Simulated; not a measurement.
Q: These are the eigenvalues of the occupied orbitals of an atom or ion with whole-number occupations (hartree). Method: scalar-relativistic Kohn-Sham, PBE, spin-polarised, spherical densities, finite nucleus; Fermi nuclear charge, rms radius of each element as measured or else 0.836 A^(1/3) + 0.57 fm; computed with a radial shooting solver on a logarithmic mesh with Libxc functionals.

| orbital | eigenvalue |
|---|---|
| 1s up | -4986.889 |
| 1s down | -4986.883 |
| 2s up | -962.1756 |
| 2s down | -962.1719 |
| 2p up | -782.1139 |
| 2p down | -782.1085 |
| 3s up | -253.6821 |
| 3s down | -253.6503 |
| 3p up | -204.4138 |
| 3p down | -204.3800 |
| 3d up | -165.6782 |
| 3d down | -165.6509 |
| 4s up | -72.70382 |
| 4s down | -72.68083 |
| 4p up | -56.63382 |
| 4p down | -56.61353 |
| 4d up | -41.88233 |
| 4d down | -41.85960 |
| 4f up | -26.79465 |
| 4f down | -26.76161 |
| 5s up | -22.48883 |
| 5s down | -22.38797 |
| 5p up | -17.31713 |
| 5p down | -17.19293 |
| 5d up | -12.21745 |
| 5d down | -12.06970 |
| 6s up | -8.86374 |
| 6s down | -8.66294 |
| 5f up | -7.33606 |
| 6p up | -7.22812 |

Which element is it, and in what charge state? The configuration may be excited. Open shells, if any, are filled with parallel spins first.

A: Z = 98, californium, charge +12: Cf12+ in [Hg] 5f4 6p2. The list shows which subshells hold electrons but not how many an open one holds; the 1s level, -4986.9 hartree, gives Z - s = 99.9 by -(Z - s)^2/2, which with screening and relativity narrows Z to a few neighbours, and the depths of the outer levels then fix element, charge and occupations together.

Time and hardware: the run behind this needed 0.41 s of wall time on one thread (processor not recorded).
